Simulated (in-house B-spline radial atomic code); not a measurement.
Radial electron density of U IX (U8+), [Xe] 4f14 5d10 6s2 6p4. All numbers are computed (scalar-relativistic (X2C) BHandHLYP, spin-polarised, spherical fractional occupations, exact exchange averaged over the configuration; Fermi nucleus of rms radius 5.8571 fm) with a B-spline radial code for spherical atoms, not measured.

One-electron X2C: radii and densities carry no picture-change correction, so inner-shell <1/r> comes out high (for 1s by about 2 % at Z = 33, 5 % at 54, 10 % at 75, 30 % at 118) and <r> low.

Columns: r (bohr), 4πr²n(r) (electrons per bohr), bar.

```
0.000217    6.298 ##
 0.00027    8.294 ##
0.000335     10.8 ###
0.000415    13.95 ###
0.000515    17.95 ####
0.000639    22.95 ######
0.000793    29.17 #######
0.000984     36.8 #########
 0.00122    45.99 ###########
 0.00152    57.16 ##############
 0.00188    69.63 #################
 0.00233    83.67 ####################
  0.0029    98.93 ########################
 0.00359    113.7 ############################
 0.00446    127.3 ###############################
 0.00553    137.3 ##################################
 0.00686    142.1 ###################################
 0.00852    140.5 ##################################
  0.0106    132.8 #################################
  0.0131    122.9 ##############################
  0.0163    116.2 ############################
  0.0202      120 #############################
   0.025    136.9 ##################################
  0.0311    162.1 ########################################
  0.0386    179.6 ############################################
  0.0478    176.2 ###########################################
  0.0594    155.1 ######################################
  0.0737    141.5 ###################################
  0.0914    154.1 ######################################
   0.113    172.9 ##########################################
   0.141    159.2 #######################################
   0.175    119.7 #############################
   0.217    105.7 ##########################
   0.269      122 ##############################
   0.334    116.6 #############################
   0.414    77.81 ###################
   0.514    47.46 ############
   0.637    39.34 ##########
   0.791    32.01 ########
   0.981     20.1 #####
    1.22     11.8 ###
    1.51    7.401 ##
    1.87    3.649 #
    2.33    1.039 
    2.89   0.1556 
    3.58  0.01042 
    4.44 0.0002457 
    5.51 1.693e-06
```

On this grid the curve has 4 maxima, near 0.00686, 0.0386, 0.113, 0.269 bohr.

The 6p down radial function P(r) = rR(r), positive near the nucleus:

```tsv
r (bohr)	P
0.000415	0.0012
0.000639	0.002124
0.000984	0.003814
0.00152	0.00698
0.00233	0.01277
0.00359	0.02357
0.00553	0.04297
0.00852	0.07571
0.0131	0.1242
0.0202	0.1791
0.0311	0.1982
0.0478	0.1042
0.0737	-0.1288
0.113	-0.267
0.175	0.04286
0.269	0.3775
0.414	-0.1208
0.637	-0.5433
0.981	0.3244
1.51	0.9787
2.33	0.4667
3.58	0.05187
```

Timing: the run behind this took 1.3 s (wall time) on one thread (processor not recorded).
